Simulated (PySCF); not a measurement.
**C8H9O: g tensor and hyperfine couplings**

Species: C8H9O (doublet state).
Cartesian coordinates in Å at the GFN2-xTB level; atoms count from 1:
```
atom  x, y, z in Å
C1     2.847    0.033   -0.806
C2     2.025   -0.209    0.314
O3     2.484   -0.588    1.401
C4     0.549   -0.089    0.135
C5    -0.011    0.746   -0.742
C6    -1.482    0.962   -0.858
C7    -2.272    0.165    0.130
C8    -1.723   -0.671    0.996
C9    -0.255   -0.907    1.097
H10    3.902   -0.162   -0.718
H11    2.447    0.218   -1.784
H12    0.599    1.347   -1.403
H13   -1.707    2.029   -0.735
H14   -1.800    0.708   -1.878
H15   -3.343    0.312    0.104
H16   -2.338   -1.230    1.688
H17    0.103   -0.687    2.110
H18   -0.034   -1.970    0.938
```

The hyperfine couplings belong to this conformer and change with its torsions.

Identity: `O=C([CH2])C1=CCC=CC1` [radical].

Computed, not measured: UKS B3LYP, pcH-1 on C H O, non-relativistic, mean-field spin-orbit, GIAO (PySCF). The structure is a single GFN2-xTB conformer in the gas phase; no vibrational or solvent corrections. The geometry wasn't refined by DFT: couplings that depend on bond lengths, twists or pyramidal angles can differ widely from those at the functional's own minimum. The frame is twisted about the C2–C4 bond at this geometry (dihedral O3–C2–C4–C9 = -22°); couplings at other torsion angles weren't computed. No stability test was run, so a lower SCF solution isn't excluded.

| Quantity | Value |
| --- | --- |
| g1, g2, g3 | 2.00212, 2.00410, 2.00840 |
| g_iso | 2.00487 |
| Form of g | rhombic: the two nearest values differ by 32 % of g3 − g1 |
| ⟨S²⟩ | 0.7647 (exact 0.7500) |
| HOMO–LUMO gap, α and β orbitals | 5.55, 3.04 eV |
| Total energy | -385.43453 Eh |
| Basis functions | 315 |

Isotropic coupling and dipolar principal values T1 to T3, in 10⁻⁴ cm⁻¹ (1 × 10⁻⁴ cm⁻¹ = 2.998 MHz):

| atom | isotope | a_iso | T1 | T2 | T3 | Mulliken spin population |
| --- | --- | --- | --- | --- | --- | --- |
| C1 | 13C | 23.1 | -22.1 | -21.9 | 44.0 | 0.88 |
| C2 | 13C | -13.5 | -5.3 | 1.6 | 3.7 | -0.13 |
| O3 | 17O | -6.5 | -30.9 | 15.2 | 15.7 | 0.30 |
| C4 | 13C | -0.1 | -0.5 | -0.2 | 0.7 | 0.01 |
| C5 | 13C | 0.8 | -0.8 | -0.3 | 1.1 | 0.01 |
| C6 | 13C | 0.0 | -0.1 | -0.1 | 0.2 | 0.00 |
| C7 | 13C | 0.0 | -0.1 | 0.0 | 0.1 | 0.00 |
| C8 | 13C | 0.0 | -0.1 | 0.0 | 0.1 | 0.00 |
| C9 | 13C | -0.5 | -0.1 | -0.1 | 0.2 | 0.00 |
| H10 | 1H | -17.3 | -10.0 | -0.8 | 10.8 | -0.04 |
| H11 | 1H | -17.3 | -10.7 | -0.6 | 11.2 | -0.03 |
| H12 | 1H | 0.4 | -1.3 | -0.4 | 1.7 | 0.00 |
| H13 | 1H | 1.2 | -0.2 | -0.2 | 0.5 | 0.00 |
| H14 | 1H | 1.5 | -0.3 | -0.1 | 0.4 | 0.00 |
| H15 | 1H | 0.1 | -0.1 | -0.1 | 0.2 | 0.00 |
| H16 | 1H | -0.1 | -0.1 | -0.1 | 0.3 | 0.00 |
| H17 | 1H | 0.5 | -0.6 | -0.5 | 1.1 | 0.00 |
| H18 | 1H | 1.4 | -0.5 | -0.4 | 0.8 | 0.00 |

The largest Mulliken spin populations are on C1 (+0.88), O3 (+0.30) and C2 (-0.13). The positive populations add up to 1.21 and the negative ones to -0.21, together 2S = 1. The angles at C1 add up to 358.9°, so it is planar; its axial dipolar tensor and the negative couplings of its protons fit spin in a p orbital normal to that plane.

Axes: g3 points within 8° of the C2–O3 bond.

Under fast tumbling the dipolar parts average out, and these isotropic splittings remain: 1 × 1H (H10, I = 1/2, 2 lines) with 1.85 mT, 1 × 1H (H11, I = 1/2, 2 lines) with 1.85 mT, 2 × 1H (H13/H14, I = 1/2, 3 lines) with 0.14 mT, 2 × 1H (H17/H18, I = 1/2, 3 lines) with 0.10 mT and 1 × 1H (H12, I = 1/2, 2 lines) with 0.04 mT.

Class means assume fast exchange of nuclei equivalent by connectivity; if that motion is slow, each nucleus keeps its own coupling. H10 and H11 aren't averaged: C1 is flat or nearly so (angle sum 359°), and its turn about the short C1–C2 bond (1.41 Å) is taken as slow.

The 17O coupling of O3 (-19.6 MHz) shows only in satellite lines or after enrichment, since that isotope makes up about 0.038 % of natural oxygen.

The 13C coupling of C1 (69.2 MHz) shows only in satellite lines or after enrichment, since that isotope makes up about 1.07 % of natural carbon.

β density exceeds α density at some nuclei, such as C2 (-0.0361), H10 (-0.0116) and H11 (-0.0116), spin density in bohr⁻³. In a single determinant that takes different orbitals for the two spins, that is spin polarisation.

The PySCF run behind this (18 atoms in its input) took 2 min of wall time on one thread of Arm Neoverse V1, with a peak memory of 1.1 GiB. The host was shared, so the time is rough.
